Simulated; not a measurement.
Mn3+, configuration [Ar] 3d4. Method: non-relativistic Kohn-Sham, exchange-only r2SCAN, spin-polarised, spherical densities, point nucleus; open shells are filled with parallel spins first; meta-GGA in the generalised Kohn-Sham scheme; computed with a radial shooting solver on a logarithmic mesh with Libxc functionals.

Local quantities along the radius. ELF = 1/(1 + alpha^2) is the electron localisation function; alpha = (tau - tau_W)/tau_unif compares the Pauli kinetic energy density with that of the uniform gas (summed over spins); s = |grad rho|/(2 (3 pi^2)^(1/3) rho^(4/3)) is the reduced gradient; r v_xc is r times the local exchange-correlation potential of spin up (hartree bohr, multiplicative part alone).

| r (bohr) | ELF | alpha | s | r v_xc |
|---|---|---|---|---|
| 0.003389 | 1.000 | 0.01555 | 0.3895 | -0.1142 |
| 0.004413 | 1.000 | 0.01666 | 0.3961 | -0.1372 |
| 0.005747 | 1.000 | 0.01823 | 0.4048 | -0.1660 |
| 0.007423 | 1.000 | 0.02041 | 0.4160 | -0.2005 |
| 0.009666 | 0.999 | 0.02377 | 0.4313 | -0.2435 |
| 0.01259 | 0.999 | 0.02899 | 0.4519 | -0.2948 |
| 0.01626 | 0.999 | 0.03723 | 0.4788 | -0.3523 |
| 0.02117 | 0.997 | 0.05207 | 0.5164 | -0.4186 |
| 0.02757 | 0.994 | 0.08047 | 0.5674 | -0.4901 |
| 0.03561 | 0.981 | 0.1380 | 0.6330 | -0.5633 |
| 0.04637 | 0.930 | 0.2751 | 0.7147 | -0.6433 |
| 0.06038 | 0.730 | 0.6087 | 0.7822 | -0.6565 |
| 0.07799 | 0.396 | 1.235 | 0.7404 | -0.5257 |
| 0.1016 | 0.275 | 1.623 | 0.5010 | -0.6615 |
| 0.1322 | 0.457 | 1.091 | 0.3038 | -0.7879 |
| 0.1708 | 0.729 | 0.6104 | 0.3306 | -0.9703 |
| 0.2224 | 0.831 | 0.4509 | 0.4876 | -1.034 |
| 0.2896 | 0.730 | 0.6074 | 0.7194 | -1.026 |
| 0.3741 | 0.283 | 1.591 | 0.8360 | -0.7588 |
| 0.4872 | 0.193 | 2.045 | 0.3635 | -0.7077 |
| 0.6344 | 0.631 | 0.7651 | 0.2352 | -1.247 |
| 0.8195 | 0.806 | 0.4899 | 0.4422 | -1.308 |
| 1.067 | 0.760 | 0.5621 | 0.7407 | -1.261 |
| 1.389 | 0.524 | 0.9533 | 1.213 | -0.9188 |
| 1.795 | 0.192 | 2.052 | 2.031 | -0.6323 |
| 2.337 | 0.036 | 5.174 | 3.720 | -0.3831 |
| 3.043 | 0.004 | 15.57 | 7.996 | -0.2306 |
| 3.931 | 0.000 | 66.87 | 21.36 | -0.1019 |
| 5.119 | 0.000 | 557.3 | 80.92 | -0.02593 |

On this mesh the ELF has minima near r = 0.10, 0.43 bohr, which separate the shells, and maxima near 0.22 (0.83), 0.82 (0.81).

Self-consistent cycle (total energy in hartree, residual of the potential): 1: -1144.866015, 5e+00; 2: -1146.982190, 3e+00; 3: -1147.880181, 4e-01; 4: -1147.881210, 2e-01; 5: -1147.889039, 8e-03; 6: -1147.889044, 1e-03; 7: -1147.889044, 1e-04; 8: -1147.889044, 3e-05; 9: -1147.889044, 7e-06; 10: -1147.889044, 1e-06.

Cost: the run behind this took 0.16 s of wall time on one thread (processor not recorded).
